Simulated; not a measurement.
Species: Si2H3, charge -1, multiplicity 1. 
Structure (B3LYP-D3(BJ)/def2-TZVP minimum search):
```
Si
H 1 1.5037
H 1 1.5050 2 104.17
Si 1 2.1987 2 124.18 3 -180.00
H 4 1.5392 1 90.28 2 -180.00
```
Charge -1, spin multiplicity 1.

Basis-set convergence of Hartree-Fock and CCSD correlation energies (hartree) with the program. Frozen core in correlated methods unless marked; unrestricted references for open shells; no spin-orbit coupling. Non-relativistic.

```csv
basis,functions,E(HF),"E(corr, CCSD)"
aug-cc-pV(D+d)Z,91,-579.56357,-0.26122
aug-cc-pV(T+d)Z,179,(withheld),(withheld)
```

Problem. Some entries are withheld; supply them.

Solution. 
- aug-cc-pV(T+d)Z, E(HF): -579.58152
- aug-cc-pV(T+d)Z, E(corr, CCSD): -0.29811
